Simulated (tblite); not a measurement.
C2H12Si3.
Atom-mapped SMILES: `[SiH3:1][CH2:2][CH:3]([SiH3:4])[SiH3:5]` (hydrogens: H6, H7, H8 on Si1; H9, H10 on C2; H11 on C3; H12, H13, H14 on Si4; H15, H16, H17 on Si5)

Computed with GFN2-xTB (tblite), gas phase: Langevin dynamics at 600 K from the optimised GFN2-xTB geometry, time step 0.5 fs, friction 0.01 fs⁻¹, 2000 steps.

Start geometry:
```
atom  x, y, z in Å
Si1    -2.438   -0.078    0.337
C2     -0.630   -0.557    0.679
C3      0.382   -0.150   -0.403
Si4     0.720    1.723   -0.442
Si5     1.992   -1.154   -0.202
H6     -3.283   -0.727    1.345
H7     -2.635    1.370    0.408
H8     -2.815   -0.559   -0.995
H9     -0.314   -0.142    1.640
H10    -0.603   -1.645    0.806
H11    -0.037   -0.423   -1.379
H12     1.212    2.156    0.869
H13    -0.493    2.474   -0.774
H14     1.732    2.006   -1.462
H15     2.932   -0.832   -1.276
H16     2.602   -0.864    1.097
H17     1.670   -2.585   -0.258
```

The statistics below take the 31 frames saved every 25 fs from 250 to 1000 fs; their kinetic temperature (all 3N coordinates) averages 689 K.

Problem. Give the mean, spread and extremes of the bond lengths.

Solution. 
```json
{"bond": "Si1–C2", "start (Å)": "1.902", "mean (Å)": "1.924", "standard deviation (Å)": "0.057", "shortest (Å)": "1.818", "longest (Å)": "2.085"}
{"bond": "C2–C3", "start (Å)": "1.536", "mean (Å)": "1.550", "standard deviation (Å)": "0.035", "shortest (Å)": "1.471", "longest (Å)": "1.634"}
{"bond": "C3–Si4", "start (Å)": "1.904", "mean (Å)": "1.934", "standard deviation (Å)": "0.061", "shortest (Å)": "1.831", "longest (Å)": "2.131"}
{"bond": "C3–Si5", "start (Å)": "1.908", "mean (Å)": "1.925", "standard deviation (Å)": "0.053", "shortest (Å)": "1.838", "longest (Å)": "2.060"}
{"bond": "Si1–H6", "start (Å)": "1.466", "mean (Å)": "1.480", "standard deviation (Å)": "0.025", "shortest (Å)": "1.427", "longest (Å)": "1.534"}
{"bond": "Si1–H7", "start (Å)": "1.463", "mean (Å)": "1.476", "standard deviation (Å)": "0.043", "shortest (Å)": "1.413", "longest (Å)": "1.587"}
{"bond": "Si1–H8", "start (Å)": "1.466", "mean (Å)": "1.476", "standard deviation (Å)": "0.041", "shortest (Å)": "1.409", "longest (Å)": "1.594"}
{"bond": "C2–H9", "start (Å)": "1.093", "mean (Å)": "1.094", "standard deviation (Å)": "0.039", "shortest (Å)": "1.040", "longest (Å)": "1.213"}
{"bond": "C2–H10", "start (Å)": "1.096", "mean (Å)": "1.154", "standard deviation (Å)": "0.102", "shortest (Å)": "1.006", "longest (Å)": "1.360"}
{"bond": "C3–H11", "start (Å)": "1.096", "mean (Å)": "1.109", "standard deviation (Å)": "0.030", "shortest (Å)": "1.027", "longest (Å)": "1.159"}
{"bond": "Si4–H12", "start (Å)": "1.466", "mean (Å)": "1.492", "standard deviation (Å)": "0.064", "shortest (Å)": "1.390", "longest (Å)": "1.626"}
{"bond": "Si4–H13", "start (Å)": "1.465", "mean (Å)": "1.483", "standard deviation (Å)": "0.048", "shortest (Å)": "1.394", "longest (Å)": "1.592"}
{"bond": "Si4–H14", "start (Å)": "1.465", "mean (Å)": "1.475", "standard deviation (Å)": "0.044", "shortest (Å)": "1.378", "longest (Å)": "1.554"}
{"bond": "Si5–H15", "start (Å)": "1.463", "mean (Å)": "1.476", "standard deviation (Å)": "0.040", "shortest (Å)": "1.405", "longest (Å)": "1.555"}
{"bond": "Si5–H16", "start (Å)": "1.464", "mean (Å)": "1.480", "standard deviation (Å)": "0.070", "shortest (Å)": "1.366", "longest (Å)": "1.603"}
{"bond": "Si5–H17", "start (Å)": "1.468", "mean (Å)": "1.495", "standard deviation (Å)": "0.053", "shortest (Å)": "1.399", "longest (Å)": "1.592"}
```

Problem. How far does each atom move about its mean position (frames aligned on the start, all atoms weighted alike), and what rms force does it feel?

Solution. 
| atom | rms displacement (Å) | rms force (eV/Å) |
| --- | --- | --- |
| Si1 | 0.20 | 1.60 |
| C2 | 0.27 | 2.88 |
| C3 | 0.18 | 1.85 |
| Si4 | 0.20 | 1.87 |
| Si5 | 0.22 | 1.89 |
| H6 | 0.81 | 0.63 |
| H7 | 0.74 | 0.77 |
| H8 | 0.89 | 0.73 |
| H9 | 0.49 | 1.30 |
| H10 | 0.54 | 2.40 |
| H11 | 0.29 | 1.14 |
| H12 | 1.11 | 1.14 |
| H13 | 1.09 | 0.91 |
| H14 | 1.11 | 0.93 |
| H15 | 0.71 | 0.76 |
| H16 | 0.73 | 1.26 |
| H17 | 0.59 | 1.01 |

The displacements run from 0.18 to 1.11 Å.

Problem. How widely does the potential energy scatter, against a harmonic estimate?

Solution. Mean 1.31 eV above the start, standard deviation 0.281 eV, range 0.82 to 1.88 eV. For 45 classical harmonic modes at 600 K the canonical values are 45kT/2 = 1.16 eV and kT·√(45/2) = 0.245 eV.

The run is classical and short, so these are rough statistics of one trajectory.

What follows is the cost of the whole dynamics run. Time: 14 s of wall time; peak memory 0.19 GiB. Hardware: Arm Neoverse V1, one thread, no GPU, shared host.
